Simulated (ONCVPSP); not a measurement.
**What the settings do to the ONCV potential of uranium**

Base potential:

U (Z = 92), optimised norm-conserving Vanderbilt (ONCV), made with ONCVPSP 4.0.1 (PBE, fully relativistic). Core [Xe] 4f14 5d10, reference 5f3 6s2 6p6 6d1 7s2. Waves: 6s+7s: rc 2.75 bohr, ncon 4, nbas 8, qcut 4.8 1/bohr, 2 projectors; 6p: rc 2.85 bohr, ncon 4, nbas 8, qcut 4.6 1/bohr, 2 projectors, debl 2.8 Ha; 6d: rc 3.95 bohr, ncon 3, nbas 8, qcut 3.4 1/bohr, 2 projectors, debl 1.3 Ha; 5f: rc 1.80 bohr, ncon 4, nbas 8, qcut 10.2 1/bohr, 1 projector. Local part: polynomial inside 1.55 bohr (lpopt 5, dvloc0 0 Ha). Core correction: Teter function, fcfact 2.5, rcfact 1.

Open shells are filled in proportion to 2j + 1.

Cutoffs, loose and tight: the cutoffs (Ha) at which the residual kinetic energy of the hardest occupied pseudo-wave falls to 1 and 0.1 mHa per electron. They do not see the model core or the augmentation charge, which bear on the density cutoff. Test errors are all-electron minus pseudo excitation energies from the reference, over the configurations 5f3 6s2 6p6 6d1 7s1; 5f3 6s2 6p6 6d1 7s0; 5f3 6s2 6p6 6d0 7s0; 5f3 6s2 6p6 6d0 7s2. A dash means not determined; rows that change the core or the reference have their own tests. The largest error is taken over the tests solved by every variant that gives reliable tests at all: 5f3 6s2 6p6 6d0 7s2; 5f3 6s2 6p6 6d1 7s0; 5f3 6s2 6p6 6d1 7s1.

A true bound ghost makes a file unfit for plane-wave use even where its test errors are small: the radial tests pick states by their node count and pass the ghost by.

| change | outcome | cutoff, loose | cutoff, tight | bound ghosts | GHOST(+) flags above zero | largest test error (meV) |
| --- | --- | --- | --- | --- | --- | --- |
| base | generated | 38 Ha | 43 Ha | s | p3/2, d5/2, p1/2, d3/2 | -7.1 |
| p: rc 2.04 | generated | 38 Ha | 44 Ha | s | p3/2, d5/2, d3/2 | -8.4 |
| p: rc 2.44 | generated | 38 Ha | 43 Ha | s | p3/2, d5/2, p1/2, d3/2 | -8.0 |
| p: rc 2.76 | generated | 38 Ha | 43 Ha | s | p3/2, d5/2, p1/2, d3/2 | -7.3 |
| p: rc 3.24 | generated | 38 Ha | 43 Ha | s | p3/2, d5/2, p1/2, d3/2 | +6.5 |
| p: rc 3.72 | generated, projector energies reset by the program | 38 Ha | 43 Ha | s | p3/2, d5/2, d3/2 | +6.6 |
| p: rc 4.02 | generated, projector energies reset by the program | 38 Ha | 43 Ha | s | p3/2, d5/2, p1/2, d3/2 | -7.6 |

Reading the sweep of the p radius (base included, trends over the rows without a ghost): Bound ghosts are found at 2.04, 2.44, 2.76, 2.85, 3.24, 3.72, 4.02 bohr. Every judged row has one, so this setting neither creates nor removes them.

Run times: 7 timed runs behind this took 15 to 17 s of wall time each (median 17 s), on one thread (processor not recorded).
